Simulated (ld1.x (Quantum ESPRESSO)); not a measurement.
**Ranking TM potentials for Cm (Z = 96)**

All share these settings but for the change named:

```
Element                 : Cm (Z = 96)
Generator               : ld1.x (Quantum ESPRESSO) 7.5
Type                    : norm-conserving Troullier–Martins (Kleinman–Bylander form)
Functional              : PBEsol
Relativity              : scalar-relativistic
Frozen core             : [Rn]
Valence charge          : 10
Reference configuration : 5f7 6d1 7s1 7p1
Partial waves           : 7s (bound): rc 2.75 bohr; 7p (bound): rc 3.25 bohr; 6d (bound): rc 3.85 bohr; 5f (bound): rc 1.35 bohr
Local potential         : all-electron potential smoothed inside 3.05 bohr (lloc = -2)
Core correction         : Bessel-smoothed model core, default radius (core density twice the valence density)
```

Test errors are all-electron minus pseudo excitation energies from the reference, over 5f7 6d1 7s2 7p0; 5f7 6d1 7s1 7p0; 5f7 6d1 7s0 7p0; 5f6 6d2 7s2 7p0; 5f8 6d0 7s1 7p0; 5f7 6d2 7s0 7p0; 5f7 6d1 7s0 7p1. None of these files shows a bound ghost.

The base gives 587.8 meV.

Of 7 variants that were run, those that failed, showed a ghost or another fault, or gave nearly equal values are left out.

A variant can come out equal or close to the base, since the largest error may sit in a test that the change hardly touches while other tests move.

(1) Rank these variants by their largest absolute test error, smallest first.
A. wave 6d (bound): rc 3.85 bohr becomes 6d (bound): rc 4.90 bohr
B. wave 7p (bound): rc 3.25 bohr becomes 7p (bound): rc 4.38 bohr
C. all radii but the core radius scaled by about 1.26 (s 3.48, p 4.12, d 4.86, f 1.70 bohr); local potential all-electron potential smoothed inside 3.86 bohr (lloc = -2)

Results:

(1) B (623.2 meV), A (704.1 meV), C (839.8 meV).

Run times: 4 timed runs behind this took 3.1 to 4.4 s of wall time each, on one thread (processor not recorded).
